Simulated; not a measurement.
Reaction (ligand exchange at a Ge–C bond): `F[C@H]1C[C@@H]1[GeH3]` + `CC=N` → `C/C=[N]\[GeH3]` + `FC1CC1`

Calculated with an electronic-structure code (gas phase, PBE0-D4/def2-TZVP geometries, no zero-point term in ΔE). CBS: MP2 limit from def2 TZ/QZ plus the TZ coupled-cluster correction, frozen cores. Functionals use def2-TZVPP. For Ge outer-core shells are correlated without core-valence functions, which leaves a few kJ/mol of doubt a bond. Scalar relativity is left out up to krypton. One conformer a species, not always the lowest.

`F[C@H]1C[C@@H]1[GeH3]`:

Z-matrix (Å, degrees):
```
C
C 1 1.479
C 1 1.488 2 61.6
F 1 1.365 2 117.5 3 108.0
H 1 1.085 2 120.6 3 -110.9
H 2 1.083 1 116.4 3 -106.8
H 2 1.084 1 118.7 3 109.2
Ge 3 1.939 1 121.1 2 -110.4
H 3 1.085 1 113.6 2 104.9
H 8 1.540 3 107.9 1 32.7
H 8 1.538 3 110.8 1 -86.9
H 8 1.538 3 110.5 1 151.8
```

`CC=N`:

```xyz
8

C    -0.332   -0.673   -0.330
C     0.512    0.268    0.465
N     0.456    1.529    0.489
H    -0.859   -1.363    0.335
H    -1.063   -0.140   -0.940
H     0.296   -1.286   -0.984
H     1.270   -0.202    1.101
H    -0.280    1.868   -0.135
```

`C/C=[N]\[GeH3]`:

Z-matrix (Å, degrees):
```
C
C 1 1.496
H 1 1.095 2 109.7
H 1 1.094 2 109.8 3 116.8
H 1 1.091 2 112.9 3 -121.6
N 2 1.260 1 129.7 3 121.2
H 2 1.102 1 113.6 3 -58.8
Ge 6 1.863 2 122.9 1 -0.0
H 8 1.542 6 111.3 2 -59.8
H 8 1.542 6 111.0 2 62.0
H 8 1.532 6 105.8 2 -179.0
```

`FC1CC1`:

Cartesian coordinates in Å:
```
F 0.909 -0.236 -1.667
C 0.335 0.425 -0.620
C 0.466 -0.179 0.727
C -0.862 -0.188 0.005
H 0.398 1.499 -0.748
H 0.995 -1.122 0.782
H 0.602 0.476 1.578
H -1.186 -1.136 -0.405
H -1.657 0.462 0.348
```

```csv
level,ΔE (kJ/mol)
PBE0-D4,-3.1
B2PLYP,-6.6
HF/def2-TZVPP,-10.4
MP2/def2-TZVPP,-2.2
CCSD/def2-TZVPP,-1.3
HF/CBS(def2),-11.1
MP2/CBS(def2),-2.0
CCSD/CBS(def2),-1.1
```

(1) What does CCSD(T)/CBS give? (Estimate.)

Largest T1 diagnostic among the species: 0.013.

Answers

(1) Computed: -1.1 kJ/mol. The listed levels differ from it by -2.0, -5.5, -9.3, -1.1, -0.2, -10.0, -0.9, 0.0 kJ/mol.

In def2-TZVPP, CCSD(T) changes the Hartree–Fock value by +9.1 kJ/mol (the triples alone add −0.0 kJ/mol) and MP2 changes it by +8.2 kJ/mol.

CCSD(T)/CBS has its own doubt, a few kJ/mol and more with outer-core shells, so smaller differences from it don't rank the levels.

Wall-clock times of runs on species here (8 to 12 atoms): PBE0-D4/def2-TZVPP single point (4 runs), 1.1 to 3.8 s each on 2 to 4 threads; PBE0-D4/def2-TZVP relaxation (4 runs), 18 s to 2.1 min each on 2 to 4 threads; PBE0-D4/def2-TZVP vibrational analysis (2 runs), 29 to 61 s each on 2 threads; CCSD(T)/def2-TZVPP single point (4 runs), 12 s to 5.5 min each on 2 to 4 threads. The processor was Arm Neoverse V1 (where recorded). Some hosts were shared with other jobs. The program was a development build.
